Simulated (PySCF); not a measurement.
What settings do to a single point of [BiCl4]−

The sound run of [BiCl4]− (singlet) uses PySCF 2.14.0, RKS BP86, Bi def2-SVP with ECP60, Cl def2-SVP; non-relativistic Hamiltonian with scalar-relativistic core potentials where named; density fitting; no spin-orbit coupling, grid (50, 194), threshold 1e-8 Eh and 55 cycles, at the relaxed geometry:

```xyz
5

Bi    0.0051    0.2454    0.0000
Cl   -0.0269   -1.2935    2.1359
Cl   -0.0269   -1.2935   -2.1359
Cl    2.1723    1.7403    0.0000
Cl   -2.0981    1.8291    0.0000
```

There Bi1 has a Mulliken charge of 0.81 e and the dipole about the centre of mass is 0.00 D. Each run below changes one thing and starts from free metal ions and neutral atoms unless it says otherwise; with 55 cycles, smearing, a level shift and second-order steps follow where DIIS fails, and their cycles count. Energy shifts count from the sound run.

```tsv
change	outcome	cycles	energy shift (eV)	largest force component (eV/Å)	charge on Bi1 (e)	dipole about the centre of mass (D)
all coordinates × 1.05	converged	10	0.28	0.81	0.80	0.00
grid (40, 110)	converged	10	-0.0008	0.04	0.81	0.00
```

Question: One further run converged with energy shift (eV) 2295.54, largest force component (eV/Å) 10534.57, charge on Bi1 (e) 0.18, dipole about the centre of mass (D) 6.00. Which change was it?
A. start from a density of up to 30 smeared cycles (not counted)
B. Cl5 put 0.5 Å from Bi1, limit 97 cycles
C. charge changed by +5, spin kept, limit 62 cycles

Answer: B.

Question: And the other changes listed?

Answer: 
| change | outcome | cycles | energy shift (eV) | largest force component (eV/Å) | charge on Bi1 (e) | dipole about the centre of mass (D) |
| --- | --- | --- | --- | --- | --- | --- |
| start from a density of up to 30 smeared cycles (not counted) | converged | 8 | 0.0000 | 0.01 | 0.81 | 0.00 |
| charge changed by +5, spin kept, limit 62 cycles | refused | – | – | – | – | – |

Unsound on purpose, so not properties of the compound: Cl5 put 0.5 Å from Bi1, limit 97 cycles.

Forces carry noise of the integration grid, about 0.01 to 0.03 eV/Å.

Run times: 6 of the runs behind this (PySCF; inputs of 5 atoms) took 3.2 to 54 s of wall time each (median 5 s), on 2 threads of Arm Neoverse V1. The hosts were shared with other jobs.
